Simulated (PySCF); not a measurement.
# Highest orbital energy against ionisation energy along group 16

Calculated with PySCF 2.14, no spin-orbit coupling. Each cell gives −ε(HOMO) / ΔSCF in eV; NIST values include spin-orbit coupling, (s) semi-empirical, (t) theoretical.

```json
{"species": "O²⁺ (aug-cc-pVDZ, non-relativistic)", "UHF": "55.723 / 54.634", "LDA": "44.996 / 55.449", "PBE": "45.106 / 55.353", "PBE0": "47.906 / 55.370", "r2SCAN": "46.112 / 55.640", "NIST (lowest levels)": "54.936 (s)"}
{"species": "S²⁺ (aug-cc-pV(D+d)Z, non-relativistic)", "UHF": "34.691 / 34.148", "LDA": "28.854 / 34.884", "PBE": "28.951 / 34.853", "PBE0": "30.566 / 34.885", "r2SCAN": "29.447 / 35.016", "NIST (lowest levels)": "34.86 ± 0.04 (s)"}
{"species": "Se²⁺ (aug-cc-pVDZ-PP with ECP10MDF, ECP)", "UHF": "31.408 / 30.974", "LDA": "26.203 / 31.632", "PBE": "26.194 / 31.475", "PBE0": "27.686 / 31.554", "r2SCAN": "26.736 / 31.773", "NIST (lowest levels)": "31.697 ± 0.019"}
{"species": "Te²⁺ (aug-cc-pVDZ-PP with ECP28MDF, ECP)", "UHF": "27.302 / 26.936", "LDA": "23.029 / 27.689", "PBE": "22.966 / 27.491", "PBE0": "24.242 / 27.551", "r2SCAN": "23.397 / 27.688", "NIST (lowest levels)": "27.84 ± 0.04"}
{"species": "Po²⁺ (aug-cc-pVDZ-PP with ECP60MDF, ECP)", "UHF": "25.904 / 25.567", "LDA": "21.904 / 26.333", "PBE": "21.799 / 26.102", "PBE0": "23.015 / 26.162", "r2SCAN": "22.198 / 26.246", "NIST (lowest levels)": "27.3 ± 0.7 (s)"}
```

**Question.** How far is −ε(HOMO) from ΔSCF on average for each method, and why?

**Answer.** UHF 0.55 eV; LDA -6.20 eV; PBE -6.05 eV; PBE0 -4.42 eV; r2SCAN -5.69 eV. Hartree-Fock orbital energies lack relaxation and so exceed the ΔSCF value; semilocal functionals have convex E(N) from self-interaction, so their HOMO lies far too high; exact exchange moves hybrids part of the way back.

Timing: 9 of the runs behind this (PySCF) took 0.04 to 0.32 s of wall time each (median 0.17 s), on one thread of various AMD EPYC and Arm Neoverse processors. The hosts were shared with other jobs, which can slow a run. Work shared with other runs, such as the integrals, isn't counted.
